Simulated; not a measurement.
Cost and result up the ladder for BeMeEt (C3H8Be) (12 atoms). Charge 0, multiplicity 1. Geometry: PBE-D4/def2-SVP.

```xyz
12

Be   -0.749   -0.269    0.084
C    -1.929   -0.756    1.179
H    -2.206    0.054    1.890
H    -1.597   -1.618    1.800
H    -2.872   -1.073    0.681
C     0.438    0.221   -1.015
C     1.798    0.661   -0.430
H     0.019    1.048   -1.638
H     0.600   -0.607   -1.747
H     2.523    0.967   -1.215
H     1.693    1.524    0.261
H     2.282   -0.153    0.151
```

The program on 4 threads of Arm Neoverse V2 on a shared host. Times are rough, and most runs start from the orbitals of an earlier one. ωB97M-V/def2-TZVP serves as the yardstick here, not as an exact answer. Differences are given only for rows in sets of like size (and for xTB, whose basis is part of the method), since another set adds its own error. Binding counts from free atoms at the same level (Be singlet, C triplet, H doublet; other spins of the atoms weren't run), without zero-point energy or a counterpoise term.

LC-ωPBE has ω = 0.4 bohr⁻¹. B3LYP takes the VWN-RPA correlation. HSE06 is defined as in plane-wave codes, on full-range PBE exchange. Correlated methods freeze 3 core orbitals.

Correlated methods converge slowly with the basis.

| level | functions | wall time |
| --- | --- | --- |
| HF/STO-3G | 28 | 0.1 s |
| HF/6-31G | 52 | 0.21 s |
| B3LYP-D4/6-31G | 52 | 0.45 s |
| PBE0-D4/def2-SVP | 91 | 0.65 s |
| PBE-D4/def2-SVP | 91 | 0.66 s |
| PBE-D4/def2-TZVP (with forces) | 160 | 1.1 s |
| PBE0-D4/def2-TZVP | 160 | 1.1 s |
| LC-ωPBE/def2-TZVP | 160 | 1.1 s |
| BLYP-D4/def2-TZVP | 160 | 1.2 s |
| HSE06-D4/def2-TZVP | 160 | 1.3 s |
| r2SCAN-D4/def2-TZVP | 160 | 1.8 s |
| ωB97X-V/def2-TZVP | 160 | 3.6 s |
| ωB97M-V/def2-TZVP | 160 | 3.8 s |
| CCSD(T)/def2-TZVPP | 224 | 2.9 min |

Q: Estimate what each level gives for the binding energy per atom (eV).

A: 
| level | binding energy per atom (eV) | difference from ωB97M-V/def2-TZVP (eV) |
| --- | --- | --- |
| HF/STO-3G | 3.70 | – |
| HF/6-31G | 2.86 | – |
| B3LYP-D4/6-31G | 3.79 | – |
| PBE0-D4/def2-SVP | 3.85 | – |
| PBE-D4/def2-SVP | 3.88 | – |
| PBE-D4/def2-TZVP (with forces) | 3.86 | 0.05 |
| PBE0-D4/def2-TZVP | 3.82 | 0.02 |
| LC-ωPBE/def2-TZVP | 3.80 | 0.00 |
| BLYP-D4/def2-TZVP | 3.79 | -0.01 |
| HSE06-D4/def2-TZVP | 3.83 | 0.02 |
| r2SCAN-D4/def2-TZVP | 3.82 | 0.01 |
| ωB97X-V/def2-TZVP | 3.80 | 0.00 |
| ωB97M-V/def2-TZVP | 3.81 | 0.00 |
| CCSD(T)/def2-TZVPP | 3.71 | -0.10 |
